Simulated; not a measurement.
Species: the gallium ion Ga17+. Configuration: [Ne] 3s1.75 3p2.25 (fractional occupations, a model configuration).

All-electron calculation, scalar-relativistic Kohn-Sham, LDA (Slater exchange, Perdew-Wang correlation), spin-polarised, spherical densities, finite nucleus; open shells are filled with parallel spins first; Fermi nuclear charge, rms radius 3.9973 fm. Program: a radial shooting solver on a logarithmic mesh with Libxc functionals.

Energy parts (eV):
total: -48630.041
kinetic: 49525.573
electron-nucleus: -107394.774
Hartree: 10676.520
exchange-correlation: -1437.360

Orbitals (lengths in bohr, moments of r in powers of bohr):
orbital  occ.  eigenvalue (eV)  <1/r>       <r^4>
1s up       1        -10858.18  31.25  0.00002611
1s down     1        -10855.31  31.26  0.00002610
2s up       1        -1889.013  6.903    0.005161
2s down     1        -1886.180  6.907    0.005125
2p up       3        -1731.816  6.771    0.003736
2p down     3        -1728.524  6.772    0.003712
3s up       1        -668.0081  2.639      0.1756
3s down  0.75        -657.6672  2.630      0.1786
3p up    2.25        -618.6673  2.556      0.1739
3p down     0        -608.3831  2.549      0.1772

The highest occupied level is 3p up at -618.67 eV. The electron density at the nucleus is 2.855e+04 e/bohr^3 (large components only).

Cost: the run behind this took 0.11 s on one thread (processor not recorded).
